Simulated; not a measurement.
Tl4+, configuration [Xe] 4f14 5d9 (the NIST ground configuration). Calculated with a radial shooting solver on a logarithmic mesh with Libxc functionals: Dirac Kohn-Sham, LDA (Slater exchange, Perdew-Wang correlation), spin-unpolarised, spherical densities, point nucleus; open shells are shared between the two j in proportion to 2j + 1.

Normalised radial functions P(r) = r R(r) (large component), r in bohr:

| r | 4f7/2 |
|---|---|
| 0.0007179 | 0.0000 |
| 0.0009499 | 0.0000 |
| 0.001257 | 0.0000 |
| 0.001663 | 0.0000 |
| 0.0022 | 0.0000 |
| 0.002911 | 0.0000 |
| 0.003852 | 0.0000 |
| 0.005138 | 0.0000 |
| 0.006798 | 0.0000 |
| 0.008995 | 0.0001 |
| 0.0119 | 0.0003 |
| 0.01575 | 0.0008 |
| 0.02083 | 0.0021 |
| 0.02757 | 0.0056 |
| 0.03677 | 0.0149 |
| 0.04865 | 0.0367 |
| 0.06437 | 0.0851 |
| 0.08517 | 0.1834 |
| 0.1127 | 0.3614 |
| 0.1491 | 0.6392 |
| 0.1973 | 0.9940 |
| 0.2631 | 1.3373 |
| 0.3482 | 1.4984 |
| 0.4606 | 1.3924 |
| 0.6095 | 1.0597 |
| 0.8064 | 0.6462 |
| 1.067 | 0.3052 |
| 1.412 | 0.1068 |
| 1.883 | 0.0247 |
| 2.491 | 0.0037 |
| 3.297 | 0.0003 |
| 4.362 | 0.0000 |

4f7/2: eigenvalue -158.55 eV, 0 radial nodes, <r> = 0.471 bohr, 90 % of the charge inside 0.750 bohr.

The calculation behind this needed 0.23 s on one thread (processor not recorded).
